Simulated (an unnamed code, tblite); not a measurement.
Cost and result up the ladder for C8H24Si9, a nanocrystal cut from zinc blende SiC (hydrogen-capped) (41 atoms). Charge 0, multiplicity 1. Geometry: PBE-D4/def2-SVP.

```
atom   x (Å)   y (Å)   z (Å)
  C1   2.155   2.820   0.689
  C2   2.352  -0.730   0.691
  C3  -3.003  -0.730   0.936
  C4  -0.338  -2.216   0.773
  C5  -0.341   0.879   0.881
  C6   1.352   0.979  -1.701
  C7  -1.348  -0.627  -1.637
  C8   1.368  -2.108  -1.844
 Si9   0.480   2.476   1.511
Si10  -2.112   0.818   1.583
Si11   0.602  -0.690   1.424
Si12   2.189   2.605  -1.195
Si13   2.306  -0.589  -1.202
Si14  -2.089  -2.297   1.497
Si15  -3.120  -0.668  -0.959
Si16  -0.387  -2.191  -1.131
Si17  -0.424   0.918  -1.025
 H18   2.447   3.865   0.933
 H19   2.928   2.166   1.145
 H20   2.815  -1.704   0.965
 H21   2.990   0.058   1.142
 H22  -4.033  -0.740   1.361
 H23   0.221  -3.123   1.101
 H24   1.289   0.984  -2.815
 H25  -1.395  -0.582  -2.749
 H26   1.926  -3.033  -1.576
 H27   1.308  -2.081  -2.954
 H28   0.653   2.393   3.008
 H29  -0.441   3.633   1.214
 H30  -2.060   0.796   3.092
 H31  -2.863   2.056   1.161
 H32   0.660  -0.727   2.933
 H33   3.614   2.639  -1.693
 H34   1.450   3.757  -1.829
 H35   3.704  -0.538  -1.771
 H36  -2.035  -2.359   3.003
 H37  -2.811  -3.529   1.008
 H38  -3.854  -1.880  -1.480
 H39  -3.882   0.559  -1.395
 H40  -1.101  -3.421  -1.638
 H41  -1.170   2.159  -1.459
```

The unnamed code on 2 threads of AMD EPYC 7R13 on a shared host and a share (18 GiB) of an NVIDIA H100 80GB HBM3; xTB runs through tblite. Times are rough, summed over both states, and most runs start from the orbitals of an earlier one. PBE0-D4/def2-TZVP serves as the yardstick here, not as an exact answer. The other state is a doublet.

The xTB rows come from tblite. Single mean-field runs in def2-TZVP are fitted with def2-universal-jkfit.

Raw xTB energies of ions are shifted by several eV.

| level | functions | vertical IE (eV) | difference from PBE0-D4/def2-TZVP (eV) |
| --- | --- | --- | --- |
| PBE-D4/def2-TZVP | 725 | 8.31 | -0.54 |
| BLYP-D4/def2-TZVP | 725 | 8.28 | -0.57 |
| GFN2-xTB | 137 | 11.60 | 2.75 |
| PBE0-D4/def2-TZVP (with forces) | 725 | 8.86 | 0.00 |
| GFN1-xTB | 161 | 12.34 | 3.49 |

(1) Estimate how long each takes.

Answers

(1) PBE-D4/def2-TZVP 13 s; BLYP-D4/def2-TZVP 16 s; PBE0-D4/def2-TZVP (with forces) 23 s. On shared hardware such times vary by a factor of up to 3.
